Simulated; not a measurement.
Reactions of CH$_{8}$GeSi, SMILES `C[SiH2][GeH3]`.

Gas-phase electronic energies from the program, PBE0-D4/def2-TZVP geometries. CBS: MP2 limit from def2 TZ/QZ plus the TZ coupled-cluster correction, frozen cores. This one scheme is used for every species, atoms too. Functionals use def2-TZVPP. B3LYP here is the variant with VWN-RPA as its local correlation; programs differ in this. No spin–orbit coupling; open shells (•) take unrestricted orbitals. Spin–orbit coupling would lower the free atoms: a little for C, Si; clearly for Ge. Bonds to Ga, Ge, Ti are less sure, by a few kJ/mol each and by 10 to 20 or more in all where they break to atoms, as the def2 sets lack core-valence functions. Scalar relativity is left out up to krypton. One conformer a species, not always the lowest.

```
                                                                              reaction  CCSD/CBS(def2) (eV)  B3LYP-D4 (eV)  CCSD(T)/CBS(def2) (eV)
                       `C[SiH2][GeH3]` + `S[SiH2]Cl` → `Cl[SiH2][S][GeH3]` + `C[SiH3]`                -0.32          -0.31                   -0.33
                                        `C[SiH2][GeH3]` + HCl → `Cl[SiH2][GeH3]` + CH₄                -1.03          -1.05                   -1.02
                                       `C[SiH2][GeH3]` + `BNC` → `BN(C)[SiH2]C` + GeH₄                -0.25          -0.23                   -0.26
                                               `C[SiH2][GeH3]` → C• + Ge• + 8 H• + Si•                35.18          35.31                   35.47
                                  `C[SiH2][GeH3]` → `[CH2]` (triplet) + `[SiH3][GeH3]`                 4.81           4.84                    4.93
                                   `C[SiH2][GeH3]` + `NCS` → `NC[S][GeH3]` + `C[SiH3]`                -0.39          -0.40                   -0.40
                  `C[SiH2][GeH3]` + `C[O][GaH][OH]` → `C[O][GaH][O]C` + `[SiH3][GeH3]`                 1.05           0.96                    1.06
`C[SiH2][GeH3]` + `[SH][Ti]([Cl])([Cl])[Cl]` → `C[SiH2][S][Ti]([Cl])([Cl])[Cl]` + GeH₄                -0.67          -0.68                   -0.72
                                          `C[SiH2][GeH3]` + CH₃OH → `CO[SiH2]C` + GeH₄                -0.81          -0.82                   -0.79
                                      `C[SiH2][GeH3]` + CH₃SH → `CS[SiH2][GeH3]` + CH₄                -0.66          -0.70                   -0.68
```

Largest T1 diagnostic: 0.026, for `[SH][Ti]([Cl])([Cl])[Cl]`, so its coupled-cluster energy is less sure.

Wall times of runs on species here (2 to 15 atoms): PBE0-D4/def2-TZVPP single point (22 runs), 0.2 to 8.6 s each on 2 to 4 threads, plus one NVIDIA H100 GPU for one of the runs; B3LYP-D4/def2-TZVPP single point (22 runs), 0.25 to 13 s each on 2 to 4 threads, plus one NVIDIA H100 GPU for one of the runs; PBE0-D4/def2-TZVP relaxation (22 runs), 0.65 to 62 s each on 2 to 4 threads, plus one NVIDIA H100 GPU for 2 of the runs; PBE0-D4/def2-TZVP vibrational analysis (22 runs), 1.5 s to 3.7 min each on 2 to 4 threads, plus one NVIDIA H100 GPU for 2 of the runs. They ran on various AMD EPYC, Arm Neoverse and Intel Xeon processors (where recorded). Some hosts and some GPUs were shared, so the times are rough. The program was a development build.
